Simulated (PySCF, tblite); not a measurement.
Isomers of C4H11FSSi2. Calculated harmonic vibrations of the isolated species, GFN2-xTB (tblite), most abundant isotopes, no scaling. This tight-binding method is rough: wavenumbers can miss measured ones by several per cent, in bad cases by 10 to 20. Modes of hydrogen on silicon and sulfur can be 10 to 20 % off. One conformer each.

Electronic energies: PBE0/pcSseg-1 single points on the GFN2-xTB geometries (PySCF, gas phase).

| SMILES | electronic energy, lowest = 0 (kJ/mol) |
| --- | --- |
| F[C@@H]1C[C@@H]([SiH3])[Si@H](S)C1 | 31.2 |
| CS/C(=C\C[SiH3])[SiH2]F | 75.8 |
| F[Si@H](SC[SiH3])C1CC1 | 0.0 |

Problem. How do GFN2-xTB zero-point energies change the relative energies?

Solution. 
```tsv
SMILES	ZPE (kJ/mol)	of it from modes above 1550 cm⁻¹	electronic (kJ/mol)	with ZPE, lowest = 0 (kJ/mol)	lowest mode (cm⁻¹)	rings
F[Si@H](SC[SiH3])C1CC1	355.0	182.9	0.0	0.0	11	1
F[C@@H]1C[C@@H]([SiH3])[Si@H](S)C1	351.8	175.8	31.2	28.0	40	1
CS/C(=C\C[SiH3])[SiH2]F	342.7	186.4	75.8	63.5	35	0
```

The zero-point energies span 12.3 kJ/mol, from `CS/C(=C\C[SiH3])[SiH2]F` to `F[Si@H](SC[SiH3])C1CC1`. The order is unchanged.

Problem. And how do the electronic energies of GFN2-xTB itself compare?

Solution. `F[Si@H](SC[SiH3])C1CC1` 0.0; `F[C@@H]1C[C@@H]([SiH3])[Si@H](S)C1` 65.3; `CS/C(=C\C[SiH3])[SiH2]F` 48.4 kJ/mol, lowest = 0. Against the energies above, taken from the same isomer `F[Si@H](SC[SiH3])C1CC1`, the largest difference is 34.1 kJ/mol.

Wall time of the runs with 19 atoms in the input: PBE0/pcSseg-1 NMR shielding in PySCF (3 runs), 47 s to 1.7 min each. They ran on one thread of various Arm Neoverse and Intel Xeon processors. Each time covers all that its run computed. The hosts were shared, so the times are rough.
